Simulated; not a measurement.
Question: These are the eigenvalues of the occupied orbitals of an atom or ion with whole-number occupations (hartree). Calculated with a radial shooting solver on a logarithmic mesh with Libxc functionals: Dirac Kohn-Sham, PBE, spin-unpolarised, spherical densities, point nucleus.

orbital  eigenvalue
1s1/2     -3769.514
2s1/2     -805.8521
2p1/2     -781.7760
2p3/2     -679.7994
3s1/2     -297.0157
3p1/2     -286.8715
3p3/2     -261.8732
3d3/2     -246.6979
3d5/2     -241.2858

Which element is it, and in what charge state? The configuration may be excited. Open shells, if any, fill j = l - 1/2 first.

Answer: Z = 86, radon, charge +61: Rn61+ in [Ar] 3d7. The list shows which subshells hold electrons but not how many an open one holds; the 1s level, -3769.5 hartree, gives Z - s = 86.8 by -(Z - s)^2/2, which with screening and relativity narrows Z to a few neighbours, and the depths of the outer levels then fix element, charge and occupations together.

The calculation behind this needed 0.1 s of wall time on one thread (processor not recorded).
